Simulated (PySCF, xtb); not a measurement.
In(H)(Me)2(SH2) (C2H9InS), SMILES S.[CH3][InH][CH3] (of its parts, which are bonded in the computed structure), neutral, multiplicity 1.

GFN2-xTB (xtb) at its own geometry gives an orbital gap of 3.83 eV and a dipole moment of 2.60 D.

Geometry: PBE0-D3(BJ)/def2-SVP. The structure was generated by enumeration; whether it is a known compound was not checked. The def2 effective core potentials stand for the cores of In; spin–orbit coupling is left out.

### Question
What does r2SCAN/def2-TZVP in PySCF give? (An estimate is asked for; the answer gives what the named calculation found.)

### Answer
gap 4.86 eV (levels -5.91 and -1.05 eV), dipole 2.58 D.
